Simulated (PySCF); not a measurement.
## Calculated properties of `C#CC1=C(F)C=CS1(=O)=O`

C₆H₃FO₂S.
Structure used (GFN2-xTB), in Å, numbered top down from 1:
```
atom  x, y, z in Å
C1     3.172    0.261    0.181
C2     1.970    0.277    0.103
C3     0.589    0.232    0.018
C4    -0.334    1.192   -0.121
F5    -0.069    2.501   -0.213
C6    -1.725    0.778   -0.175
C7    -1.927   -0.530   -0.081
S8    -0.327   -1.347    0.088
O9    -0.196   -1.949    1.381
O10   -0.038   -2.147   -1.064
H11    4.219    0.267    0.247
H12   -2.487    1.533   -0.284
H13   -2.852   -1.069   -0.097
```

Among its groups: alkyne, C=C double bond, sulfone and C–F bond.

From GFN2-xTB geometry:

- Point group of the GFN2-xTB geometry: Cs
- Rotational constants A, B, C of the GFN2-xTB geometry: 1.550, 1.262, 0.802 GHz

PBE0/def2-SVPD ground state and vertical TDDFT (core frozen in the response) (PySCF):

- Dipole moment: 3.48 D
- HOMO energy: -7.51 eV
- LUMO energy: -3.04 eV
- HOMO–LUMO gap: 4.47 eV
- Lowest singlet excitation: 3.75 eV (330 nm, f = 0.124)
- Strongest line among the 6 lowest singlet transitions: S1 at 3.75 eV (330 nm, f = 0.124)
- Lowest triplet excitation (Tamm–Dancoff): 2.23 eV
- Static isotropic polarisability: 96.7 au
- Electronic spatial extent ⟨r²⟩ about the centre of nuclear charge: 1399 bohr²

PBE0/pcSseg-1 ground state and GIAO shieldings, non-relativistic (PySCF):

* Lowest Hirshfeld atomic charge: -0.30 e on O9/O10
* Highest Hirshfeld atomic charge: +0.52 e on S8
* 13C chemical shifts (computed TMS as zero) by class: 173.0 (C4), 143.4 (C7), 131.5 (C6), 117.0 (C3), 108.5 (C1), 72.4 (C2) ppm
* 1H chemical shifts (computed TMS as zero) by class: 6.80 (H12), 6.52 (H13), 3.80 (H11) ppm
* Isotropic shieldings of nuclei other than C and H, by class: 137 (O9/O10), 280 (F5), 181 (S8) ppm
* Mayer bond orders between heavy atoms: C1–C2 2.25, C2–C3 0.99, C3–C4 1.59, C4–F5 1.01, C4–C6 1.12, C6–C7 1.73, C7–S8 0.86, S8–O9 1.78, S8–O10 1.78, S8–C3 0.81

Monoisotopic mass (most abundant isotopes): 157.9838 u.

With B = h/(8π²I), that is 505.379 GHz u Å² over I, the principal moments of inertia are 326.2, 400.4 and 629.9 u Å² (most abundant isotopes). A dipole of 3.48 D is allowed in Cs, and pure rotational transitions are dipole-allowed. The 6 singlets span 3.75 to 5.39 eV, and their oscillator strengths add up to 0.19. The vertical singlet–triplet gap S1 − T1 is 1.52 eV (TDDFT singlet less Tamm–Dancoff triplet; S1: HOMO→LUMO, weight 0.95; T1: HOMO→LUMO, weight 0.95). The polarisability is 14.33 Å³ as a volume (1 au = 0.148185 Å³), or 1.21 au for each of the 80 electrons. The largest Löwdin shares of the LUMO are 0.21 on C7, 0.16 on C6, 0.16 on C4 and 0.13 on C3. The rotational constants make it an asymmetric top with κ = (2B − A − C)/(A − C) = 0.23, nearer the oblate limit (+1).

Geometry: GFN2-xTB; no solvent, vibrations or thermal averaging.

Wall times with 13 atoms in the input: PBE0/pcSseg-1 NMR shielding, 36 s; TDDFT PBE0/def2-SVPD, 49 s. They ran on one thread of Arm Neoverse V2. Each time covers all that its run computed. The hosts were shared with other jobs.
